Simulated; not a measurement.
`[CH3][SnH]([CH3])[NH2]`. Total charge 0; spin multiplicity 1. Sn: def2 effective core potential.

Cartesian coordinates in Å:
```
C 1.3514 0.5358 -1.3270
Sn 0.1841 -0.5520 0.0923
C -0.3422 0.6968 1.7583
N -1.4463 -1.2154 -0.9366
H 1.5719 -0.1022 -2.1827
H 0.7964 1.4091 -1.6727
H 2.2880 0.8714 -0.8802
H 0.9705 -1.9765 0.6317
H -0.9763 0.1474 2.4549
H -0.8842 1.5763 1.4075
H 0.5553 1.0259 2.2846
H -2.1015 -0.4837 -1.1812
H -1.9673 -1.9329 -0.4489
```

Question: List the harmonic frequencies (cm⁻¹, unscaled) at PBE0-D4/def2-TZVP. (An estimate is asked.)

Answer: the program gave: 76, 88, 100, 136, 150, 165, 513, 515, 529, 545, 551, 621, 717, 764, 773, 788, 850, 1219, 1226, 1449, 1450, 1454, 1458, 1569, 1918, 3059, 3064, 3152, 3156, 3157, 3165, 3540, 3634.

Question: Is this a minimum?

Answer: Yes, all 33 modes are real.

Question: Give the ideal-gas thermochemistry at 298.15 K and 1 bar (rigid rotor, harmonic oscillator; point group C1, symmetry number 1).

Answer: Zero-point energy 272.5 kJ/mol; H(298) − E = 297.7 kJ/mol; entropy 382.8 J/(mol·K), of which translation 172.6, rotation 110.6, vibration 99.6; G(298) − E = 183.6 kJ/mol. Modes under 100 cm⁻¹ are hindered rotations or soft bends, so the harmonic entropy is rough.

Question: Rotational constants (cm⁻¹)?

Answer: 0.14, 0.1312, 0.08491.

Wall-clock times of runs on this molecule (13 atoms): PBE0-D4/def2-TZVP relaxation, 27 s; PBE0-D4/def2-TZVP vibrational analysis, 3.3 min. They ran on 4 threads of Arm Neoverse V1. The hosts were shared, and the program was a development build.
